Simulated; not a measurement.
`O[Si](F)([SiH3])[SiH3]` → `O[Si]F` + `[SiH3][SiH3]` at 700 K and 1 bar (silylene formation by 1,1-elimination).

Program: an electronic-structure code. Geometries: PBE0-D4/def2-TZVP. ΔE: electronic, gas phase. CBS: MP2 limit from def2 TZ/QZ plus the TZ coupled-cluster correction, frozen cores. This one scheme is used for every species. Each species was taken in one conformer, which may not be the lowest.

```csv
species,CCSD(T)/CBS energy (Eh),H − E (kJ/mol),S (J/(mol·K))
`O[Si](F)([SiH3])[SiH3]`,-1046.51512,279.4,559.4
`O[Si]F`,-464.72778,80.2,319.6
`[SiH3][SiH3]`,-581.74359,186.8,363.0
```

H − E and S are ideal-gas, rigid-rotor, harmonic terms from PBE0-D4/def2-TZVP, for one conformer and one mirror image of each species. 1 Eh = 2625.50 kJ/mol, R = 8.31446 J/(mol·K).

Task: By hand: ΔE, ΔH, ΔS and ΔG.

Result: ΔE = (-464.72778) + (-581.74359) − (-1046.51512) = 0.04375 Eh = 114.9 kJ/mol. Δ(H − E) = 80.2 + 186.8 − 279.4 = -12.4, so ΔH = 102.5 kJ/mol. ΔS = 319.6 + 363.0 − 559.4 = 123.2 J/(mol·K). ΔG = 102.5 − 700 × (123.2)/1000 = 16.3 kJ/mol.

Task: By hand: the equilibrium constant, and the temperature at which ΔG would vanish if ΔH and ΔS stayed fixed.

Result: log₁₀ K = −ΔG/(RT ln 10) = -1.2. ΔG = 0 at ΔH/ΔS = 832 K.

The number of gas molecules changes by +1, which sets the sign of ΔS. A doubt of 5 kJ/mol in ΔE shifts log₁₀ K by 0.4 here. Other conformers and mirror images would add mixing entropy, several J/(mol·K) or more a flexible species. These are equilibria of isolated gas molecules and say nothing of rates. Largest T1 diagnostic: 0.015 (customary marks: 0.02 for closed shells, 0.045 for open ones).

Wall times of runs on species here (4 to 12 atoms): PBE0-D4/def2-TZVP relaxation (3 runs), 6 to 40 s each; PBE0-D4/def2-TZVP vibrational analysis (3 runs), 20 s to 2.3 min each. They ran on 2 to 4 threads of Intel Xeon Platinum 8581C (where recorded). Some hosts were shared, and the program was a development build.
